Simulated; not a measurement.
Input (RI-MP2/def2-TZVPPD):
A basis named .json is the Basis Set Exchange file of that set.

Input:
```yaml
crystal:
  periodic: [false, false, false]
  atoms:
    - {symbol: Sb, position_ang: [0.00257964, -0.00328867, 0.34540711]}
    - {symbol: F, position_ang: [-1.31061602, -0.95160558, -0.65180333]}
    - {symbol: F, position_ang: [-0.18142934, 1.61584890, -0.63579149]}
    - {symbol: F, position_ang: [1.47742737, -0.64560754, -0.66971215]}
basis:
  gaussian:
    orbitals: def2-TZVPPD.json
    fitting: {mean_field: def2-universal-jkfit, correlation: def2-TZVPPD-RIFIT.json}
total_charge: -1
magnetization: {spin_polarized: true, initial_magnetization: 1}
correlation: {method: mp2, electrons: outside_noble_gas}
```

Output:

```
Functional definition: HF
integrals: 0.13 GiB planned
449 factors; integrals over basis functions are off by at most 1.6e0 eV
476 factors; integrals over basis functions are off by at most 5.4e-1 eV
mean field: 0.54 GiB planned
mean field evaluation 1: about -14632.4570 eV, gradient 1.9e1 eV
mean field evaluation 2: about -14633.7924 eV, gradient 8.3e0 eV
mean field evaluation 4: about -14634.0584 eV, gradient 9.0e-1 eV
mean field evaluation 8: about -14634.0796 eV, gradient 1.5e-6 eV
mean field evaluation 16: about -14634.0786 eV, gradient 2.2e-2 eV
mean field evaluation 32: about -14634.0796 eV, gradient 2.1e-4 eV
mean field -14634.07964420 eV, -537.7925075889 hartree, gradient 1.5e-6 eV, S^2 0.765846; 8 other end points of the search recorded, 0 dependent functions left out
12 core orbitals not correlated
reference -14634.07964420 eV, -537.7925075889 hartree; 14, 13 occupied and 150, 151 virtual orbitals, 476 factors
second order -24.38678377 eV of doubles, -0.00000000 eV of singles
Total energy: -14658.46642797 eV, -538.6887053625 hartree
```

This state (charge -1, doublet) is run at the relaxed geometry of the species with charge 0 and multiplicity 1.
